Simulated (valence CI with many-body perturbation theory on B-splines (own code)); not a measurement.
E1 transitions of Rg XCIX

Method: relativistic CI+MBPT: three valence electrons over a frozen Dirac-Fock core [Ne], a basis of 11 s, 11 p, 10 d, 8 f, 5 g, 2 h functions for each j, with the one-electron correlation potential Σ1, the two-electron term Σ2, the three-electron term Σ3, Breit, model QED; selected CI, second order for the rest, scaled by the run's own slope (own B-spline code, finite nucleus).

The last digits are not significant, and no measured levels were compared; by estimate large intervals hold to a few tenths of a per cent, small ones and those within an open d or f shell to about a per cent. The start configuration was taken from a lighter ion of the sequence.

Lines 51 to 100 of 570 in falling wavelength, among levels below 11311 eV, chosen from the strongest by gf and those to the six lowest levels. Wavelengths and rates use the calculated energies. Electric multipoles are in the length gauge, E1 and E2 with the static RPA response of the core. Weak lines are less certain than strong ones. Lines between different terms over intervals too small for the method are left out, as are lines whose strength nearly cancels. The highest levels of a list are the least certain.

Levels are named by their leading jj configuration (3d3/2^4 stands for four electrons in 3d with j = 3/2), which in mixed levels can hold well under half, so a name can repeat and another be missing. Letters in brackets count levels of one name in rising energy.

| λ vac (Å) | Upper | Lower | A (s⁻¹) | S (a.u.) |
| --- | --- | --- | --- | --- |
| 14.73 | (3s 3p3/2 3d5/2) J=3/2 [a] | (3s 3p3/2^2) J=3/2 | 1.05e+12 | 6.62e-03 |
| 14.64 | (3s 3d5/2^2) J=5/2 | (3s 3p3/2 3d5/2) J=3/2 [b] | 7.67e+11 | 7.13e-03 |
| 14.58 | (3s 3d5/2^2) J=9/2 | (3s 3p3/2 3d5/2) J=7/2 [b] | 6.65e+11 | 1.02e-02 |
| 14.54 | (3p1/2 3d3/2 3d5/2) J=7/2 [b] | (3s 3d3/2^2) J=5/2 | 7.33e+11 | 8.89e-03 |
| 14.50 | (3p1/2 3d5/2^2) J=9/2 | (3s 3d3/2 3d5/2) J=7/2 [a] | 1.03e+12 | 1.55e-02 |
| 14.44 | (3s 3d5/2^2) J=7/2 | (3s 3p3/2 3d5/2) J=5/2 [b] | 3.61e+12 | 4.29e-02 |
| 14.33 | (3p3/2 3d5/2^2) J=11/2 | (3p3/2^2 3d5/2) J=9/2 | 1.57e+12 | 2.73e-02 |
| 14.27 | (3p1/2 3d3/2 3d5/2) J=5/2 [b] | (3p1/2 3p3/2 3d3/2) J=3/2 [b] | 1.09e+12 | 9.34e-03 |
| 14.26 | (3s 3d3/2 3d5/2) J=7/2 [b] | (3s 3p3/2 3d3/2) J=5/2 [c] | 2.50e+12 | 2.86e-02 |
| 14.25 | (3s 3d3/2 3d5/2) J=5/2 [b] | (3s 3p3/2 3d3/2) J=5/2 [c] | 9.53e+11 | 8.17e-03 |
| 14.24 | (3p1/2 3d3/2 3d5/2) J=7/2 [a] | (3p1/2 3p3/2 3d3/2) J=7/2 | 5.55e+11 | 6.33e-03 |
| 14.23 | (3s 3d5/2^2) J=3/2 | (3s 3p3/2 3d5/2) J=3/2 [b] | 1.45e+12 | 8.24e-03 |
| 14.22 | (3p1/2 3d5/2^2) J=7/2 | (3p1/2 3p3/2 3d5/2) J=5/2 [b] | 3.02e+12 | 3.43e-02 |
| 14.22 | (3p3/2 3d5/2^2) J=7/2 [b] | (3p3/2^2 3d5/2) J=5/2 [b] | 5.70e+12 | 6.46e-02 |
| 14.17 | (3p1/2 3d5/2^2) J=5/2 | (3p1/2 3p3/2 3d5/2) J=3/2 [b] | 9.46e+11 | 7.97e-03 |
| 14.15 | (3p3/2 3d3/2 3d5/2) J=7/2 [b] | (3p3/2^2 3d3/2) J=7/2 | 1.53e+12 | 1.71e-02 |
| 14.12 | (3s 3p1/2 3d5/2) J=3/2 | (3s 3p1/2 3p3/2) J=1/2 | 2.15e+12 | 1.19e-02 |
| 14.12 | (3d3/2^2 3d5/2) J=5/2 [a] | (3p3/2 3d3/2^2) J=5/2 | 9.55e+11 | 7.96e-03 |
| 14.10 | (3s 3p1/2 3d5/2) J=5/2 [a] | (3s 3p1/2 3p3/2) J=5/2 | 8.24e+10 | 6.84e-04 |
| 14.09 | (3p3/2 3d3/2 3d5/2) J=5/2 [a] | (3p3/2^2 3d3/2) J=3/2 [a] | 1.03e+12 | 8.57e-03 |
| 14.05 | (3s 3d3/2 3d5/2) J=1/2 | (3s 3p3/2 3d3/2) J=1/2 [b] | 2.44e+12 | 6.67e-03 |
| 14.05 | (3p1/2 3p3/2 3d5/2) J=3/2 [a] | (3p1/2 3p3/2^2) J=3/2 | 1.25e+12 | 6.86e-03 |
| 14.02 | (3p3/2 3d3/2 3d5/2) J=3/2 [c] | (3p3/2^2 3d3/2) J=3/2 [b] | 2.08e+12 | 1.13e-02 |
| 14.01 | (3p3/2 3d5/2^2) J=5/2 [b] | (3p3/2^2 3d5/2) J=3/2 | 1.78e+12 | 1.45e-02 |
| 14.00 | (3s 3d5/2^2) J=9/2 | (3s 3p3/2 3d5/2) J=7/2 [a] | 3.29e+12 | 4.45e-02 |
| 13.98 | (3s 3d3/2 3d5/2) J=5/2 [b] | (3s 3p3/2 3d3/2) J=3/2 [b] | 1.49e+12 | 1.21e-02 |
| 13.97 | (3p3/2 3d5/2^2) J=5/2 [a] | (3p3/2^2 3d5/2) J=7/2 | 1.19e+12 | 9.58e-03 |
| 13.94 | (3d3/2^2 3d5/2) J=5/2 [a] | (3p3/2 3d3/2^2) J=3/2 [a] | 1.61e+12 | 1.29e-02 |
| 13.94 | (3d3/2^2 3d5/2) J=9/2 | (3p3/2 3d3/2^2) J=7/2 | 2.77e+12 | 3.70e-02 |
| 13.93 | (3p1/2 3d3/2 3d5/2) J=5/2 [a] | (3p1/2 3p3/2 3d3/2) J=3/2 [a] | 1.45e+12 | 1.16e-02 |
| 13.93 | (3p3/2 3d5/2^2) J=7/2 [a] | (3p3/2^2 3d5/2) J=9/2 | 6.74e+11 | 7.19e-03 |
| 13.93 | (3s 3d5/2^2) J=3/2 | (3s 3p3/2 3d5/2) J=1/2 | 1.42e+12 | 7.58e-03 |
| 13.92 | (3p3/2 3d5/2^2) J=7/2 [a] | (3p3/2^2 3d5/2) J=7/2 | 8.46e+11 | 9.02e-03 |
| 13.92 | (3s 3p3/2 3d5/2) J=1/2 | (3s 3p3/2^2) J=1/2 | 3.03e+12 | 8.06e-03 |
| 13.90 | (3p3/2 3d3/2 3d5/2) J=5/2 [d] | (3p3/2^2 3d3/2) J=3/2 [b] | 2.90e+12 | 2.31e-02 |
| 13.90 | (3s 3d5/2^2) J=7/2 | (3s 3p3/2 3d5/2) J=7/2 [b] | 1.53e+12 | 1.62e-02 |
| 13.88 | (3p1/2 3d3/2 3d5/2) J=9/2 | (3p1/2 3p3/2 3d3/2) J=7/2 | 2.52e+12 | 3.32e-02 |
| 13.88 | (3d3/2^2 3d5/2) J=7/2 | (3p3/2 3d3/2^2) J=5/2 | 2.17e+12 | 2.29e-02 |
| 13.87 | (3d3/2^2 3d5/2) J=7/2 | (3p3/2 3d3/2^2) J=7/2 | 6.68e+11 | 7.03e-03 |
| 13.86 | (3p3/2 3d5/2^2) J=9/2 | (3p3/2^2 3d5/2) J=9/2 | 3.00e+12 | 3.93e-02 |
| 13.85 | (3p1/2 3d5/2^2) J=9/2 | (3p1/2 3p3/2 3d5/2) J=7/2 [b] | 1.75e+12 | 2.30e-02 |
| 13.85 | (3p3/2 3d5/2^2) J=9/2 | (3p3/2^2 3d5/2) J=7/2 | 1.78e+12 | 2.34e-02 |
| 13.84 | (3s 3p3/2 3d5/2) J=5/2 [a] | (3s 3p3/2^2) J=5/2 | 2.15e+12 | 1.69e-02 |
| 13.83 | (3p3/2^2 3d5/2) J=3/2 | (3p3/2^3) J=3/2 | 3.90e+12 | 2.04e-02 |
| 13.83 | (3p3/2 3d3/2 3d5/2) J=7/2 [c] | (3p3/2^2 3d3/2) J=5/2 | 4.17e+12 | 4.36e-02 |
| 13.83 | (3d3/2^2 3d5/2) J=5/2 [b] | (3p3/2 3d3/2^2) J=3/2 [b] | 2.74e+12 | 2.14e-02 |
| 13.81 | (3p3/2 3d3/2 3d5/2) J=5/2 [c] | (3p3/2^2 3d3/2) J=5/2 | 2.08e+12 | 1.62e-02 |
| 13.81 | (3s 3d3/2 3d5/2) J=7/2 [a] | (3s 3p3/2 3d3/2) J=5/2 [b] | 3.22e+12 | 3.35e-02 |
| 13.81 | (3p3/2 3d5/2^2) J=5/2 [b] | (3p3/2^2 3d5/2) J=5/2 [a] | 2.80e+12 | 2.18e-02 |
| 13.79 | (3p3/2 3d5/2^2) J=3/2 [a] | (3p3/2^2 3d5/2) J=5/2 [a] | 2.81e+12 | 1.45e-02 |

The run behind this took 76 s (wall time) on one thread of Arm Neoverse V1. The host was shared with other jobs.
